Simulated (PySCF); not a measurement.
**Telling isomers of C5H12O3 apart by NMR**

[PySCF: σ from GIAO-PBE0/pcSseg-1; coordinates at the GFN2-xTB level; no solvent; no relativistic terms; single conformer; averaged over atoms made equivalent by symmetry, fast rotation or ring inversion]

Shifts are taken against calculated references (same method and geometry level): ¹H (σ = 31.72 ppm) and ¹³C (σ = 186.93 ppm) against TMS. Where no couplings were computed, multiplicities follow the n + 1 count of equivalent neighbours, and m marks all less simple cases (inequivalent or close neighbours, rings, F or P nearby). Shifts are as computed. Against solution values, carbons near 30 ppm lie about +3 ppm off and those near 130 ppm about +5 ppm (rms about the fit 2.1 ppm; single classes can miss by 10 ppm). Of 1328 compounds with measured shifts, 309 miss one by over three times the rms of a fit or turn the order of signals round; such compounds aren't used in these exercises. Signals without a measured value on file couldn't be tested in this way; 1H shifts scatter by 0.2 ppm about their fit, and single ones miss by 0.5 ppm.

(1) Tabulate the signals of `CCOC(OC)OC`, `COCC(OC)OC` and their relative energies.

(2) What is the quickest way to tell CCOC(OC)OC from COCC(OC)OC?

Results:

(1) 
| SMILES | carbon types | δC | δH | E rel. (kcal/mol) |
| --- | --- | --- | --- | --- |
| CCOC(OC)OC | 1×CH 1×CH2 3×CH3 | 122.3, 64.8, 55.0, 16.9 | 5.07 (s, 1H), 3.69 (q, 2H), 3.54 (s, 6H), 1.28 (t, 3H) | 0.0 |
| COCC(OC)OC | 1×CH 1×CH2 3×CH3 | 101.6, 73.3, 59.8, 52.9 | 4.86 (t, 1H), 3.61 (d, 2H), 3.55 (s, 3H), 3.52 (s, 6H) | 11.9 |

Energies are electronic energies at PBE0/pcSseg-1 on these geometries, without zero-point or thermal terms, each for the one conformer computed, which needn't be the lowest.

(2) Both give the same number of carbon signals, with the same numbers of each carbon type, so the positions decide. The first has a methyl carbon (CH3) at 16.9 ppm, the second an sp3 carbon bearing two oxygens (CH) at 101.6 ppm. Their most deshielded carbons lie at 122.3 and 101.6 ppm.

Timing: of two timed runs behind this (PBE0/pcSseg-1 NMR shielding; inputs of 20 atoms), the shorter took 27 s of wall time and the longer 39 s, on one thread of Arm Neoverse V1 (where recorded). Some hosts were shared with other jobs.
